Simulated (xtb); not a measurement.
xtb input (GFN1-xTB):

```bash
xtb mol.xyz --gfn 1 --sp --chrg 1 --uhf 1
```
mol.xyz:
```
5

Zn    -0.00093466     0.01832399     0.00229804
O      1.35673545     0.09577826    -1.15640362
H      1.76160617     0.93755163    -1.43510186
O     -1.34486906    -0.32841800     1.12722789
H     -1.82849740     0.37384644     1.59956645
```

Output:

```
-----------------------------------------------------------
     |                   =====================                   |
     |                           x T B                           |
     |                   =====================                   |
     |                         S. Grimme                         |
     |          Mulliken Center for Theoretical Chemistry        |
     |                    University of Bonn                     |
      -----------------------------------------------------------

   xtb is free software: you can redistribute it and/or modify it under
   the terms of the GNU Lesser General Public License as published by
   the Free Software Foundation, either version 3 of the License, or
   (at your option) any later version.

   xtb is distributed in the hope that it will be useful,
   but WITHOUT ANY WARRANTY; without even the implied warranty of
   MERCHANTABILITY or FITNESS FOR A PARTICULAR PURPOSE.  See the
   GNU Lesser General Public License for more details.

   Cite this work as:
   * C. Bannwarth, E. Caldeweyher, S. Ehlert, A. Hansen, P. Pracht,
     J. Seibert, S. Spicher, S. Grimme, WIREs Comput. Mol. Sci., 2020, 11,
     e01493. DOI: 10.1002/wcms.1493

   for GFN2-xTB:
   * C. Bannwarth, S. Ehlert and S. Grimme., J. Chem. Theory Comput., 2019,
     15, 1652-1671. DOI: 10.1021/acs.jctc.8b01176
   for GFN1-xTB:
   * S. Grimme, C. Bannwarth, P. Shushkov, J. Chem. Theory Comput., 2017,
     13, 1989-2009. DOI: 10.1021/acs.jctc.7b00118
   for GFN0-xTB:
   * P. Pracht, E. Caldeweyher, S. Ehlert, S. Grimme, ChemRxiv, 2019, preprint.
     DOI: 10.26434/chemrxiv.8326202.v1
   for GFN-FF:
   * S. Spicher and S. Grimme, Angew. Chem. Int. Ed., 2020, 59, 15665-15673.
     DOI: 10.1002/anie.202004239

   for ALPB and GBSA implicit solvation:
   * S. Ehlert, M. Stahn, S. Spicher, S. Grimme, J. Chem. Theory Comput.,
     2021, 17, 4250-4261. DOI: 10.1021/acs.jctc.1c00471

   for ddCOSMO and CPCM-X implicit solvation:
   * M. Stahn, S. Ehlert, S. Grimme, J. Phys. Chem. A,
     2023, XX, XXXX-XXXX. DOI: 10.1021/acs.jpca.3c04382

   for DFT-D4:
   * E. Caldeweyher, C. Bannwarth and S. Grimme, J. Chem. Phys., 2017,
     147, 034112. DOI: 10.1063/1.4993215
   * E. Caldeweyher, S. Ehlert, A. Hansen, H. Neugebauer, S. Spicher,
     C. Bannwarth and S. Grimme, J. Chem. Phys., 2019, 150, 154122.
     DOI: 10.1063/1.5090222
   * E. Caldeweyher, J.-M. Mewes, S. Ehlert and S. Grimme, Phys. Chem. Chem. Phys.
     2020, 22, 8499-8512. DOI: 10.1039/D0CP00502A

   for sTDA-xTB:
   * S. Grimme and C. Bannwarth, J. Chem. Phys., 2016, 145, 054103.
     DOI: 10.1063/1.4959605

   in the mass-spec context:
   * V. Asgeirsson, C. Bauer and S. Grimme, Chem. Sci., 2017, 8, 4879.
     DOI: 10.1039/c7sc00601b
   * J. Koopman and S. Grimme, ACS Omega 2019, 4, 12, 15120-15133.
     DOI: 10.1021/acsomega.9b02011

   for metadynamics refer to:
   * S. Grimme, J. Chem. Theory Comput., 2019, 155, 2847-2862
     DOI: 10.1021/acs.jctc.9b00143

   for SPH calculations refer to:
   * S. Spicher and S. Grimme, J. Chem. Theory Comput., 2021, 17, 1701-1714
     DOI: 10.1021/acs.jctc.0c01306

   for ONIOM refer to:
   * C. Plett, A. Katbashev, S. Ehlert, S. Grimme, M. Bursch,
     Phys. Chem. Chem. Phys., 2023, 25, 17860-17868. DOI: 10.1039/D3CP02178E

   for DIPRO refer to:
   * J. Kohn, N. Gildemeister, S. Grimme, D. Fazzi, A. Hansen,
     J. Chem. Phys., 2023, just accepted.

   for PTB refer to:
   * S. Grimme, M. Mueller, A. Hansen, J. Chem. Phys., 2023, 158, 124111.
     DOI: 10.1063/5.0137838

   with help from (in alphabetical order)
   P. Atkinson, C. Bannwarth, F. Bohle, G. Brandenburg, E. Caldeweyher
   M. Checinski, S. Dohm, S. Ehlert, S. Ehrlich, I. Gerasimov, C. Hölzer
   A. Katbashev, J. Kohn, J. Koopman, C. Lavigne, S. Lehtola, F. März, M. Müller,
   F. Musil, H. Neugebauer, J. Pisarek, C. Plett, P. Pracht, F. Pultar,
   J. Seibert, P. Shushkov, S. Spicher, M. Stahn, M. Steiner, T. Strunk,
   J. Stückrath, T. Rose, and J. Unsleber

   ID    Z sym.   atoms
    1   30 Zn     1
    2    8 O      2, 4
    3    1 H      3, 5

           -------------------------------------------------
          |                Calculation Setup                |
           -------------------------------------------------

           -------------------------------------------------
          |                 G F N 1 - x T B                 |
           -------------------------------------------------

        Reference                      10.1021/acs.jctc.7b00118
      * Hamiltonian:
        H0-scaling (s, p, d)           1.850000    2.250000    2.000000
        zeta-weighting                 0.000000
      * Dispersion:
        s8                             2.400000
        a1                             0.630000
        a2                             5.000000
        s9                             0.000000
      * Repulsion:
        kExp                           1.500000
        rExp                           1.000000
      * Coulomb:
        alpha                          2.000000
        third order                    atomic
        anisotropic                    false
      * Halogen bond correction:
        rad-scale                      1.300000
        damping                        0.440000

          ...................................................
          :                      SETUP                      :
          :.................................................:
          :  # basis functions                  16          :
          :  # atomic orbitals                  16          :
          :  # shells                           10          :
          :  # electrons                        15          :
          :  # halogen bonds                     0          :
          :  max. iterations                   250          :
          :  Hamiltonian                  GFN1-xTB          :
          :  restarted?                      false          :
          :  GBSA solvation                  false          :
          :  PC potential                    false          :
          :  electronic temp.          300.0000000     K    :
          :  accuracy                    1.0000000          :
          :  -> integral cutoff          0.2500000E+02      :
          :  -> integral neglect         0.1000000E-07      :
          :  -> SCF convergence          0.1000000E-05 Eh   :
          :  -> wf. convergence          0.2000000E-04 e    :
          :  Broyden damping             0.4000000          :
          :  net charge                          1          :
          :  unpaired electrons                  1          :
          ...................................................

 iter      E             dE          RMSdq      gap      omega  full diag
   1    -10.6577576 -0.106578E+02  0.529E+00    6.43       0.0  T
   2    -10.6711408 -0.133832E-01  0.271E+00    5.37       1.0  T
   3    -10.6694076  0.173313E-02  0.136E+00    6.03       1.0  T
   4    -10.6736556 -0.424792E-02  0.654E-02    5.63       1.0  T
   5    -10.6736642 -0.860506E-05  0.438E-03    5.64      10.2  T
   6    -10.6736589  0.525679E-05  0.219E-02    5.63       2.0  T
   7    -10.6736643 -0.541593E-05  0.384E-04    5.63     116.3  T
   8    -10.6736643  0.364579E-10  0.130E-04    5.63     342.9  T
   9    -10.6736643 -0.126043E-09  0.418E-06    5.63   10701.0  T

   *** convergence criteria satisfied after 9 iterations ***

         #    Occupation            Energy/Eh            Energy/eV
      -------------------------------------------------------------
         1        2.0000           -1.0059601             -27.3736
         2        2.0000           -0.9979343             -27.1552
         3        2.0000           -0.8489098             -23.1000
         4        2.0000           -0.8318303             -22.6353
         5        2.0000           -0.7923982             -21.5623
         6        2.0000           -0.7768694             -21.1397
         7        1.5419           -0.7621584             -20.7394
         8        1.4581           -0.7618393             -20.7307 (HOMO)
         9                         -0.5547918             -15.0967 (LUMO)
        10                         -0.4288293             -11.6690
        11                         -0.4196863             -11.4202
        12                         -0.3561881              -9.6924
        13                         -0.2854277              -7.7669
       ...                                ...                  ...
        16                          0.3108395               8.4584
      -------------------------------------------------------------
                  HL-Gap            0.2070475 Eh            5.6341 eV
             Fermi-level           -0.7101572 Eh          -19.3244 eV

 SCC (total)                   0 d,  0 h,  0 min,  0.006 sec
 SCC setup                      ...        0 min,  0.000 sec (  3.769%)
 Dispersion                     ...        0 min,  0.000 sec (  2.213%)
 classical contributions        ...        0 min,  0.000 sec (  0.923%)
 integral evaluation            ...        0 min,  0.001 sec ( 17.354%)
 iterations                     ...        0 min,  0.003 sec ( 40.487%)
 molecular gradient             ...        0 min,  0.002 sec ( 28.965%)
 printout                       ...        0 min,  0.000 sec (  5.778%)

         :::::::::::::::::::::::::::::::::::::::::::::::::::::
         ::                     SUMMARY                     ::
         :::::::::::::::::::::::::::::::::::::::::::::::::::::
         :: total energy             -10.633962946370 Eh    ::
         :: gradient norm              0.024265906019 Eh/a0 ::
         :: HOMO-LUMO gap              5.634050499602 eV    ::
         ::.................................................::
         :: SCC energy               -10.673664332304 Eh    ::
         :: -> electrostatic           0.170680795178 Eh    ::
         :: repulsion energy           0.040445602591 Eh    ::
         :: dispersion energy         -0.000744216657 Eh    ::
         :: halogen bond corr.         0.000000000000 Eh    ::
         :: add. restraining           0.000000000000 Eh    ::
         :: total charge               1.000000000000 e     ::
         :::::::::::::::::::::::::::::::::::::::::::::::::::::

           -------------------------------------------------
          |                Property Printout                |
           -------------------------------------------------

    * Orbital Energies and Occupations

         #    Occupation            Energy/Eh            Energy/eV
      -------------------------------------------------------------
         1        2.0000           -1.0059601             -27.3736
         2        2.0000           -0.9979343             -27.1552
         3        2.0000           -0.8489098             -23.1000
         4        2.0000           -0.8318303             -22.6353
         5        2.0000           -0.7923982             -21.5623
         6        2.0000           -0.7768694             -21.1397
         7        1.5419           -0.7621584             -20.7394
         8        1.4581           -0.7618393             -20.7307 (HOMO)
         9                         -0.5547918             -15.0967 (LUMO)
        10                         -0.4288293             -11.6690
        11                         -0.4196863             -11.4202
        12                         -0.3561881              -9.6924
        13                         -0.2854277              -7.7669
        14                          0.0419281               1.1409
        15                          0.1283949               3.4938
        16                          0.3108395               8.4584
      -------------------------------------------------------------
                  HL-Gap            0.2070475 Eh            5.6341 eV
Note: The following floating-point exceptions are signalling: IEEE_DENORMAL
normal termination of xtb
             Fermi-level           -0.7101572 Eh          -19.3244 eV

  Mulliken/CM5 charges         n(s)   n(p)   n(d)
     1Zn    0.96696  1.14891   0.560  0.473  0.000
     2O    -0.41712 -0.66981   1.755  4.662  0.000
     3H     0.43364  0.59535   0.566  0.000  0.000
     4O    -0.41712 -0.66981   1.755  4.662  0.000
     5H     0.43364  0.59535   0.566  0.000  0.000

Wiberg/Mayer (AO) data.
largest (>0.10) Wiberg bond orders for each atom

 ---------------------------------------------------------------------------
     #   Z sym  total        # sym  WBO       # sym  WBO       # sym  WBO
 ---------------------------------------------------------------------------
     1  30 Zn   1.673 --     2 O    0.817     4 O    0.817
     2   8 O    1.796 --     1 Zn   0.817     3 H    0.792     4 O    0.185
     3   1 H    0.813 --     2 O    0.792
     4   8 O    1.796 --     1 Zn   0.817     5 H    0.792     2 O    0.185
     5   1 H    0.813 --     4 O    0.792
 ---------------------------------------------------------------------------

Topologies differ in total number of bonds
Writing topology from bond orders to xtbtopo.mol

 dipole moment from electron density (au)
     X       Y       Z
  -0.0876   1.7166   0.2153  total (Debye):    4.403

           -------------------------------------------------
          | TOTAL ENERGY              -10.633962946370 Eh   |
          | GRADIENT NORM               0.024265906019 Eh/α |
          | HOMO-LUMO GAP               5.634050499602 eV   |
           -------------------------------------------------

------------------------------------------------------------------------
------------------------------------------------------------------------
 total:
 SCF:
```
